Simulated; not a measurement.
Results of a calculation; reference values are marked as such.
Species: Ga13+. Configuration: [Ne] 3s2 3p5 4p1 (not the ground configuration).

Code: a radial shooting solver on a logarithmic mesh with Libxc functionals. Model: Dirac Kohn-Sham, PBE, spin-unpolarised, spherical densities, finite nucleus; open shells fill j = l - 1/2 first; Fermi nuclear charge, rms radius 3.9973 fm.

Energy parts (Ry):
total: -3719.64875
kinetic: 3799.25301
electron-nucleus: -8387.43964
Hartree: 990.97285
exchange-correlation: -122.43497

Orbitals (lengths in bohr, moments of r in powers of bohr; r(max) is where P^2 peaks):
orbital  occ.  eigenvalue (Ry)       <r^4>   r(max)
1s1/2       2        -784.0686  0.00002603  0.03179
2s1/2       2        -125.3967    0.005250   0.1822
2p1/2       2        -114.8420    0.003699   0.1444
2p3/2       4        -112.7983    0.003925   0.1473
3s1/2       2        -38.22287      0.2099   0.5280
3p1/2       2        -34.74104      0.2120   0.5139
3p3/2       3        -34.35165      0.2206   0.5198
4p1/2       1        -16.08165       3.778    1.178
4p3/2       0        -15.96383       3.888    1.187

The highest occupied level is 4p1/2 at -218.80 eV. Summed over all electrons, <r^2> = 4.642 bohr^2, which gives a Langevin (diamagnetic) susceptibility term of -3.68 x 10^-6 cm^3/mol.

Run time: the run behind this took 0.09 s (wall time) on one thread (processor not recorded).
